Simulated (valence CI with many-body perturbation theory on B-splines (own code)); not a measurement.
Values are calculated unless marked as measured or tabulated.
**Energy levels of Rg⁷⁹⁺**

Method: relativistic CI+MBPT: four valence electrons over a frozen Dirac-Fock core [Ar] 3d10, a basis of 11 s, 11 p, 9 d, 7 f, 5 g, 2 h, 1 i functions for each j, with the one-electron correlation potential Σ1, the two-electron term Σ2, the three-electron term Σ3, Breit, model QED; selected CI, second order for the rest (own B-spline code, finite nucleus).

No measured spectrum was set against this ion. As an estimate, large intervals hold to a few tenths of a per cent, small ones and those within an open d or f shell to about a per cent. The start configuration was taken from a lighter ion of the sequence.

Levels 46 to 77 of 77, with energies above the lowest level, (4s^2 4p1/2^2) J=0. "Leading %" is the weight of the configuration and term that name the level; weights of strongly mixed levels are sums over their largest components and can fall short. In the jj column 3d3/2^4 stands for four electrons in 3d with j = 3/2.

```tsv
No.	Configuration	Term	J	E (eV)	Leading %	Second component	g	Leading jj
46	4s4p²4d	¹F	3	2317.5	27	23 % 4s4p²4d ³G	1.073	4s 4p1/2 4p3/2 4d3/2 (99 %)
47	4s4p²4d	³D	1	2319.5	25	14 % 4s4p²4d ³P	1.124	4s 4p1/2 4p3/2 4d3/2 (99 %)
48	4s4p²4d	³D	2	2322.4	31	17 % 4s4p²4d ⁵P	1.334	4s 4p1/2 4p3/2 4d3/2 (96 %)
49	4s4p²4d	³D	1	2323.4	36	23 % 4s4p²4d ⁵P	1.291	4s 4p1/2 4p3/2 4d3/2 (99 %)
50	4s4p²4d	³F	3	2323.6	25	22 % 4s4p²4d ³G	1.114	4s 4p1/2 4p3/2 4d3/2 (99 %)
51	4s4p²4d	³D	1	2346.6	36	27 % 4s4p²4d ¹P	1.005	4s 4p1/2 4p3/2 4d3/2 (99 %)
52	4s4p²4d	³F	2	2348.6	30	18 % 4s4p²4d ¹D	0.997	4s 4p1/2 4p3/2 4d3/2 (91 %)
53	4s4p²4d	³P	0	2351.3	68	16 % 4s4p²4d ¹S		4s 4p1/2 4p3/2 4d3/2 (84 %)
54	4s²4d²	³F	2	2423.1	62	24 % 4s²4d² ¹D	0.792	4s^2 4d3/2^2 (90 %)
55	4s4p²4d	⁵D	4	2439.2	46	34 % 4s4p²4d ⁵F	1.376	4s 4p1/2 4p3/2 4d5/2 (100 %)
56	4s²4d²	³P	0	2439.9	57	33 % 4s²4d² ¹S		4s^2 4d3/2^2 (90 %)
57	4s4p²4d	³G	5	2457.6	64	35 % 4s4p²4d ⁵F	1.255	4s 4p1/2 4p3/2 4d5/2 (99 %)
58	4s4p²4d	³P	2	2458.4	35	17 % 4s4p²4d ⁵P	1.367	4s 4p1/2 4p3/2 4d5/2 (98 %)
59	4s4p²4d	³F	3	2468.0	39	28 % 4s4p²4d ⁵P	1.294	4s 4p1/2 4p3/2 4d5/2 (98 %)
60	4s4p²4d	³D	3	2475.4	62	10 % 4s4p²4d ⁵D	1.288	4s 4p1/2 4p3/2 4d5/2 (98 %)
61	4s4p²4d	³P	1	2477.7	33	29 % 4s4p²4d ³D	1.158	4s 4p1/2 4p3/2 4d5/2 (98 %)
62	4s4p²4d	³F	4	2479.9	39	37 % 4s4p²4d ¹G	1.153	4s 4p1/2 4p3/2 4d5/2 (97 %)
63	4s4p²4d	¹D	2	2481.9	33	16 % 4s4p²4d ³F	1.092	4s 4p1/2 4p3/2 4d5/2 (97 %)
64	4s4p²4d	³D	3	2487.0	42	25 % 4s4p²4d ³F	1.233	4s 4p1/2 4p3/2 4d5/2 (98 %)
65	4s4p²4d	³F	4	2490.6	60	23 % 4s4p²4d ³G	1.178	4s 4p1/2 4p3/2 4d5/2 (95 %)
66	4s4p²4d	³D	1	2492.5	36	23 % 4s4p²4d ¹P	0.950	4s 4p1/2 4p3/2 4d5/2 (97 %)
67	4s4p²4d	³S	1	2503.4	29	17 % 4s4p²4d ³D	1.302	4s 4p1/2 4p3/2 4d5/2 (98 %)
68	4s4p²4d	³P	0	2503.8	53	41 % 4s4p²4d ¹S		4s 4p1/2 4p3/2 4d5/2 (96 %)
69	4s4p²4d	³D	2	2505.7	39	26 % 4s4p²4d ¹D	1.160	4s 4p1/2 4p3/2 4d5/2 (95 %)
70	4s4p²4d	¹F	3	2507.5	46	26 % 4s4p²4d ³F	1.064	4s 4p1/2 4p3/2 4d5/2 (96 %)
71	4s4p²4d	³P	2	2510.3	44	17 % 4s4p²4d ³F	1.181	4s 4p1/2 4p3/2 4d5/2 (97 %)
72	4p³4d	³D°	2	2522.4	29	18 % 4p³4d ³F°	1.027	4p1/2^2 4p3/2 4d3/2 (92 %)
73	4p³4d	³P°	0	2528.8	61	22 % 4p³4d ⁵D°		4p1/2^2 4p3/2 4d3/2 (93 %)
74	4p³4d	³D°	1	2533.6	35	27 % 4p³4d ³P°	1.068	4p1/2^2 4p3/2 4d3/2 (96 %)
75	4p³4d	³F°	3	2534.9	27	22 % 4p³4d ³G°	1.061	4p1/2^2 4p3/2 4d3/2 (97 %)
76	4s²4d²	³F	3	2571.9	49	23 % 4s²4p4f ³F	1.029	4s^2 4d3/2 4d5/2 (49 %)
77	4s²4d²	¹G	4	2574.0	39	26 % 4s²4p4f ³G	1.033	4s^2 4d3/2 4d5/2 (48 %)
```

Run time: the calculation behind this took 3.5 min of wall time on one thread of Arm Neoverse V1. The host was shared, so the time is rough.
